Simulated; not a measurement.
Several starts with the same atoms were relaxed. LaCl3, drawn as [Cl][La]([Cl])[Cl]. Multiplicity 1 throughout.

Atoms are numbered as in this geometry, which each start damages in one way:

```xyz
4

La     0.2973    -0.3085    -0.9745
Cl    -1.8462    -0.9525     0.1258
Cl    -0.0133     2.0634    -0.2700
Cl     1.5623    -0.8024     1.1186
```
Charge 0, spin multiplicity 1.

Calculation: PBE0/def2-TZVP with def2 ECPs, restricted as run.

|  | start | first stationary point | final structure | point group | ΔE (kcal/mol) |
|---|---|---|---|---|---|
| A | all coordinates scaled by 0.88 | minimum | same bonds | C3v | 0.0 |
| B | positions of La1 and Cl3 exchanged | minimum | same bonds | C3v | 0.0 |
| C | all coordinates scaled by 1.25 | minimum | same bonds | C3v | 0.0 |
| D | bond La1-Cl2 stretched by 1.4 A | minimum | same bonds | C3v | 0.0 |

ΔE is the electronic energy of the final structure above the lowest one found. Bonds are judged by distance (1.2 times the sum of covalent radii, 1.32 for bridging hydrogen, 1.5 where pieces are held stiffly; atoms across a flat four-ring of two O, N, S or halogen bridges, and doubly bridged s-block atoms, are not joined). These are local relaxations, not a global search.
Spin–orbit coupling is left out, which matters for heavy atoms.
